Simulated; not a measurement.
A set of 12 reactions (redistribution), with CCSD(T)/CBS values in kJ/mol:

```json
{"reaction": "`[OH][Sn]([OH])([OH])[Br]` + `C[SiH2]N` → `[OH][SnH]([OH])[OH]` + `C[SiH](N)Br`", "ΔE": "-16.3"}
{"reaction": "`CCB(S)O[SiH3]` + `CB(S)S` → `CCB(S)S` + `CB(S)O[SiH3]`", "ΔE": "2.7"}
{"reaction": "`C=N[SiH2]O[SiH3]` + `[Cl][Ge][Cl]` → `C=N[SiH2]Cl` + `[SiH3][O][Ge][Cl]`", "ΔE": "25.0"}
{"reaction": "`C[SiH](O)Br` + `C[SiH](Cl)[SbH2]` → `C[SiH](O)[SbH2]` + `C[SiH](Cl)Br`", "ΔE": "16.7"}
{"reaction": "`C[O][Ge][SH]` + `BCBr` → `[SH][Ge][Br]` + `BCOC`", "ΔE": "-4.3"}
{"reaction": "`CC[Si](N)(O)F` + `B[S][GeH3]` → `BS[Si](N)(O)F` + `C[CH2][GeH3]`", "ΔE": "3.8"}
{"reaction": "`CN(C)[Si]F` + `[CH3][In]([NH2])[Br]` → `C[Si]N(C)C` + `[NH2][In]([F])[Br]`", "ΔE": "122.3"}
{"reaction": "`B[SiH2]O[SiH2]F` + `BN(C)C` → `C[SiH2]O[SiH2]F` + `BN(B)C`", "ΔE": "-195.2"}
{"reaction": "`C=N[SiH2]O[SiH3]` + `O[SiH2][SiH2]S` → `C=N[SiH2][SiH2]O` + `[SiH3]O[SiH2]S`", "ΔE": "8.7"}
{"reaction": "`O[SiH2]F` + `N[SiH2]S[SiH](N)Cl` → `N[SiH2]S[SiH2]F` + `N[SiH](O)Cl`", "ΔE": "3.4"}
{"reaction": "`F[SiH](F)Br` + `C[SiH](N)[SiH2]O` → `N[SiH](F)Br` + `C[SiH](F)[SiH2]O`", "ΔE": "-8.9"}
{"reaction": "`FC[SiH2]Br` + `C[SiH](N)[AlH][Cl]` → `FC[SiH2][AlH][Cl]` + `C[SiH](N)Br`", "ΔE": "-57.9"}
```

Computed with an electronic-structure code on PBE0-D4/def2-TZVP structures; ΔE is electronic, products minus reactants. CCSD(T)/CBS adds triple-zeta CCSD(T) − MP2 to the extrapolated MP2 energy (def2 sets, frozen cores). This one scheme is used for every species. DFT in def2-TZVPP. B3LYP here is the variant with VWN-RPA as its local correlation; programs differ in this. Elements past krypton have def2 core potentials. For Br, Ge, In, Sb, Sn outer-core shells are correlated without core-valence functions, which leaves a few kJ/mol of doubt a bond. Scalar relativity is left out up to krypton. Each species was taken in one conformer, which may not be the lowest. Close contacts that the SMILES don't draw, and that count in the energies: Br···B 2.32 Å in `BCBr`; Al···F 2.02 Å in `FC[SiH2][AlH][Cl]`.

Problem. Give the mean, mean absolute and largest difference (level minus CCSD(T)/CBS, kJ/mol) for: PBE-D4, r2SCAN-D4, PBE0-D4, B3LYP-D4, ωB97M-V, PBE, r2SCAN, PBE0, B3LYP, CCSD/def2-TZVPP, CCSD(T)/def2-TZVPP, HF/def2-QZVPP, MP2/def2-QZVPP, CCSD/CBS(def2). (An estimate is asked.)

Solution. The program gave:
| level | mean | mean absolute | largest |
| --- | --- | --- | --- |
| PBE-D4 | 0.3 | 3.4 | 13.1 |
| r2SCAN-D4 | -0.7 | 2.1 | -5.3 |
| PBE0-D4 | 0.0 | 3.1 | -10.8 |
| B3LYP-D4 | 0.5 | 3.0 | -12.0 |
| ωB97M-V | -1.1 | 2.8 | -7.7 |
| PBE | 0.0 | 3.7 | 13.0 |
| r2SCAN | -0.9 | 2.1 | -5.8 |
| PBE0 | -0.3 | 3.8 | -13.0 |
| B3LYP | 0.2 | 5.2 | -16.4 |
| CCSD/def2-TZVPP | 0.8 | 2.1 | 5.1 |
| CCSD(T)/def2-TZVPP | 0.9 | 1.7 | 3.1 |
| HF/def2-QZVPP | -0.4 | 10.3 | -37.8 |
| MP2/def2-QZVPP | 0.0 | 3.2 | -10.6 |
| CCSD/CBS(def2) | -0.1 | 1.9 | -7.0 |

The largest T1 diagnostic in the set is 0.015, for `C[O][Ge][SH]` (customary mark 0.02).

CCSD(T)/CBS is a level of theory with its own doubt, and the functionals carry their triple-zeta basis error, so these figures describe this set and don't rank the functionals.

Wall-clock times of runs on species here (3 to 15 atoms): PBE-D4/def2-TZVPP single point (46 runs), 0.85 to 15 s each on 2 to 4 threads, plus one NVIDIA H100 GPU for 3 of the runs; B3LYP-D4/def2-TZVPP single point (46 runs), 1.4 to 15 s each on 2 to 4 threads, plus one NVIDIA H100 GPU for 3 of the runs; B97M-V/def2-TZVPP single point (37 runs), 2.5 to 20 s each on 2 to 4 threads; CCSD(T)/def2-QZVPP single point (5 runs), 13 to 36 s each on 2 to 4 threads, plus one NVIDIA H100 GPU for 4 of the runs; PBE0-D4/def2-TZVP relaxation (46 runs), 6 s to 4 min each on 2 to 4 threads, plus one NVIDIA H100 GPU for 3 of the runs; PBE0-D4/def2-TZVP vibrational analysis (37 runs), 6.5 s to 11 min each on 2 to 4 threads. They ran on various AMD EPYC, Arm Neoverse and Intel Xeon processors (where recorded). Some hosts and some GPUs were shared, and the program was a development build.
